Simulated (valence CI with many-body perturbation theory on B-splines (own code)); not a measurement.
Which ion has this spectrum?

A relativistic CI+MBPT calculation for an atom or ion with 13 electrons gives these levels (eV):

```
  J  Parity       E     g
1/2     odd     0.0  0.63
1/2    even   271.5  2.01
3/2     odd  1459.9  1.31
3/2    even  1684.3  1.58
5/2    even  1711.5  1.31
3/2    even  1733.5  0.96
1/2    even  1755.1  1.29
3/2    even  1803.8  0.84
3/2     odd  1982.3  0.61
3/2     odd  2011.2  1.14
5/2     odd  2012.0  0.99
1/2     odd  2053.4  0.41
3/2     odd  2072.7  1.25
5/2    even  2081.0  1.18
```

The energies are calculated, and their last digits are not significant.

Question: Which is it?
A. Cm83+
B. Cf85+
C. Fm87+
D. Es86+

Answer: B. Cf85+, ground level (3s^2 3p1/2) J=1/2.

Time and hardware: the calculation behind this took 63 s of wall time on one thread of Arm Neoverse V1. The host was shared, so the time is rough.
